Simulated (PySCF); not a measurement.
C$_{6}$H$_{10}$AuO$_{2}$ (SMILES CC1=CC(C)=[O]->[Au]([CH3])[O]1), doublet, geometry from GFN2-xTB (such geometries of metal compounds can be far from the true shape) (the multiplicity is a formal guess) (core potentials on Au).

Input for PySCF:
```python
from pyscf import gto, scf, dft

mol = gto.Mole()
mol.atom = '''
    Au    0.58540392    0.71567390    0.30453152
    C     1.61447509    2.27092347   -0.50619881
    H     2.67736973    2.15567797   -0.32622369
    H     1.28954598    3.20838214   -0.06913055
    H     1.45031409    2.31516866   -1.57461821
    C    -1.62282724   -1.51590484   -2.91002848
    C    -1.08852668   -1.10420628   -1.54990003
    C    -1.48741390   -1.88630785   -0.47297465
    C    -1.14008858   -1.72629964    0.87432530
    C    -1.73091835   -2.73766351    1.83190187
    O    -0.39947080   -0.84348800    1.37320642
    O    -0.33830359   -0.09323380   -1.55714723
    H    -2.71004235   -1.50868425   -2.89587622
    H    -1.26299181   -0.82417514   -3.66627369
    H    -1.28367242   -2.52176866   -3.14642573
    H    -2.14156127   -2.71500394   -0.69844434
    H    -1.38998127   -2.52650922    2.84167846
    H    -2.81709013   -2.68890530    1.79853208
    H    -1.42480665   -3.74189381    1.54756690
'''
mol.basis = 'def2-sv(p)'
mol.ecp = {'Au': 'def2-sv(p)'}
mol.spin = 1
mol.verbose = 4
mol.build()

mf = dft.UKS(mol)
mf.xc = 'm06'
mf = mf.density_fit(auxbasis='def2-universal-jkfit')
mf.kernel()
mf.analyze()
```

Problem. Estimate the nuclear repulsion energy that DF-M06/def2-SV(P) run with PySCF returns for this input.

Solution. 557.0225 Eh

Problem. Give the total energy at the level DF-M06/def2-SV(P).

Solution. -520.2614 Eh

Problem. What dipole moment does DF-M06/def2-SV(P) give?

Solution. 2.44 D

Problem. Predict the <S^2> from DF-M06/def2-SV(P).

Solution. 0.753

Problem. Give the HOMO energy at the level DF-M06/def2-SV(P).

Solution. -6.57 eV

Problem. Give the number of basis functions at the level DF-M06/def2-SV(P).

Solution. 157

These values belong to the state on which the SCF converged, which isn't shown to be the lowest.
